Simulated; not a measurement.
Cartesian coordinates in Å:
```
O -1.760 -0.393 0.288
Si -0.225 -0.506 -0.258
C 0.829 0.957 -0.003
Se 1.512 -0.604 1.120
H -2.242 -1.199 0.478
H -0.144 -1.288 -1.509
H 0.470 1.767 0.625
H 1.560 1.267 -0.742
```

Total charge 0; spin multiplicity 1.

Task: List the PBE/def2-TZVPP orbital energies in eV. (An estimate is asked.)

Result: Computed: Occupied: -12301.85, -1780.55, -1561.83, -1402.62, -1402.58, -1402.52, -510.83, -269.63, -204.81, -150.18, -150.03, -149.87, -138.19, -94.97, -94.92, -94.88, -53.26, -53.25, -53.12, -53.01, -52.99, -25.56, -18.90, -15.04, -14.06, -11.58, -10.62, -9.92, -9.18, -8.34, -7.32, -6.51, -5.47. Lowest empty: -1.23, -0.87, -0.29, 0.64, 1.16, 1.29, 2.27, 2.84.
